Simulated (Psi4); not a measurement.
The Psi4 input:
```
memory 2 GB

molecule mol {
1 2
F     0.000000    0.000000   -2.193538
H     0.000000    0.000000    0.940088
}

set {
  basis 6-31g**
  reference uhf
  stability_analysis follow
  scf_type pk
}

energy('scf')
print_variables()
```

What is the computed nuclear repulsion energy (HF/6-31G** (Psi4 1.11))?

1.5198 Eh

What is the computed <S^2> (HF/6-31G**)?

0.753

What number of basis functions does HF/6-31G** give?

20

Give the total energy at the level HF/6-31G**.

-99.367806 Ha

These values belong to the state on which the SCF converged, which isn't shown to be the lowest.
